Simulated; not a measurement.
Born–Oppenheimer molecular dynamics of Cl$_{2}$H$_{2}$OSn (6 atoms, charge 0, multiplicity 1). It starts from a relaxed structure.

Computed with RKS B3LYP-D4/def2-SVP.

| Property | Result |
| --- | --- |
| ensemble | NVE (velocity Verlet) |
| time step | 0.5 fs |
| steps asked | 300 |
| starting velocities drawn for | 300 K |
| masses | H 3.016 u |
| seed | 780325 |

First frame:

```xyz
6
Properties=species:S:1:pos:R:3
Sn -0.157 0.087 -0.064
O -0.461 0.215 1.882
H -0.154 -0.569 2.361
Cl 2.150 -0.182 -0.456
H -0.778 1.495 -0.791
Cl -1.190 -1.873 -0.860
```

Q: What does the run give?

A: All steps were run.

```json
{
  "steps done": "300",
  "time covered": "150 fs",
  "mean temperature over the second half": "162 K",
  "spread of the potential energy over the second half": "5.4 meV per atom",
  "mean potential energy of the second half above the start": "11.9 meV per atom"
}
```

The conserved energy stayed within 0.021 meV per atom of its start (net change 0.0088 meV per atom), so the integration is sound. Over the second half the temperature averaged 0.54 of the 300 K drawn at the start: a run that starts near a minimum puts about half its kinetic energy into the potential. A run of 0.15 ps of so small a system gives no equilibrium averages.

Q: What happens to the structure?

A: The same pairs are bonded in the first frame and the last. Pairs count as bonded within 1.25 times the sum of covalent radii (0.12 Å more for H–H). Another seed would give other details.

Q: How do temperature and energy run in time?

A: 
| time (fs) | T (K) | potential energy less start (eV) | conserved less start (meV/atom) |
| --- | --- | --- | --- |
| 0.0 | 300 | 0.000 | 0.00 |
| 5.0 | 241 | 0.030 | 0.01 |
| 10.0 | 164 | 0.070 | 0.01 |
| 15.0 | 101 | 0.103 | 0.01 |
| 20.0 | 38 | 0.136 | 0.02 |
| 25.0 | 75 | 0.117 | 0.02 |
| 30.0 | 168 | 0.068 | 0.01 |
| 35.0 | 208 | 0.048 | 0.01 |
| 40.0 | 241 | 0.030 | 0.01 |
| 45.0 | 229 | 0.037 | 0.01 |
| 50.0 | 165 | 0.070 | 0.01 |
| 55.0 | 130 | 0.088 | 0.01 |
| 60.0 | 95 | 0.106 | 0.01 |
| 65.0 | 43 | 0.133 | 0.01 |
| 70.0 | 57 | 0.126 | 0.01 |
| 75.0 | 79 | 0.114 | 0.01 |
| 80.0 | 114 | 0.096 | 0.01 |
| 85.0 | 201 | 0.051 | 0.01 |
| 90.0 | 243 | 0.030 | 0.01 |
| 95.0 | 218 | 0.043 | 0.01 |
| 100.0 | 197 | 0.053 | 0.00 |
| 105.0 | 109 | 0.099 | 0.01 |
| 110.0 | 37 | 0.136 | 0.02 |
| 115.0 | 79 | 0.114 | 0.01 |
| 120.0 | 139 | 0.083 | 0.01 |
| 125.0 | 189 | 0.057 | 0.02 |
| 130.0 | 257 | 0.022 | 0.00 |
| 135.0 | 231 | 0.036 | 0.01 |
| 140.0 | 171 | 0.067 | 0.02 |
| 145.0 | 150 | 0.078 | 0.01 |
| 150.0 | 109 | 0.099 | 0.01 |

The run took 20 min on 1 thread of Arm Neoverse V1, with other jobs on the host, peak memory 0.19 GiB.
